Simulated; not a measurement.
Ionisation ladder of antimony, from Sb42+ to Sb45+. Each ion is in the ground configuration listed by NIST, and IE = E(next ion) - E(this ion). Calculated with a radial shooting solver on a logarithmic mesh with Libxc functionals: Dirac Kohn-Sham, BLYP, spin-unpolarised, spherical densities, finite nucleus; open shells fill j = l - 1/2 first; Fermi nuclear charge, rms radius 4.6802 fm.

[
 {"species": "Sb42+", "configuration": "[He] 2s2 2p5", "E (hartree)": "-4674.88890", "IE, Delta-SCF (eV)": "6946.7", "-e(HOMO) (eV)": "6836.2", "HOMO": "2p3/2", "<r> HOMO (bohr)": "0.105", "IE, NIST (eV)": "6929", "kind": "theory", "error (eV)": "+17.7"},
 {"species": "Sb43+", "configuration": "[He] 2s2 2p4", "E (hartree)": "-4419.60412", "IE, Delta-SCF (eV)": "7168.8", "-e(HOMO) (eV)": "7057.4", "HOMO": "2p3/2", "<r> HOMO (bohr)": "0.104", "IE, NIST (eV)": "7167", "kind": "theory", "error (eV)": "+1.8"},
 {"species": "Sb44+", "configuration": "[He] 2s2 2p3", "E (hartree)": "-4156.15711", "IE, Delta-SCF (eV)": "7392.5", "-e(HOMO) (eV)": "7280.4", "HOMO": "2p3/2", "<r> HOMO (bohr)": "0.103", "IE, NIST (eV)": "7390", "kind": "theory", "error (eV)": "+2.5"},
 {"species": "Sb45+", "configuration": "[He] 2s2 2p2", "E (hartree)": "-3884.48648", "IE, Delta-SCF (eV)": "7907.7", "-e(HOMO) (eV)": "7789.3", "HOMO": "2p1/2", "<r> HOMO (bohr)": "0.0976", "IE, NIST (eV)": "7887", "kind": "theory", "error (eV)": "+20.7"}
]

Reference values: NIST Atomic Spectra Database (exp. = measured, semi-emp. = semi-empirical, theory = theoretical value adopted there). The ionisation energy per charge of the ion left behind rises most, in proportion, at Sb45+ ([He] 2s2 2p2), from 164.28 to 171.91 eV. Spin polarisation and multiplet splitting are left out, so open shells lie too high by an amount that depends on their filling.

Beside tabulated values, note that spin-unpolarised runs miss the spin-polarisation part of the exchange energy of open shells.

Cost: 5 timed runs behind this needed 0.04 to 3.7 s of wall time each (median 0.04 s), on one thread (processor not recorded).
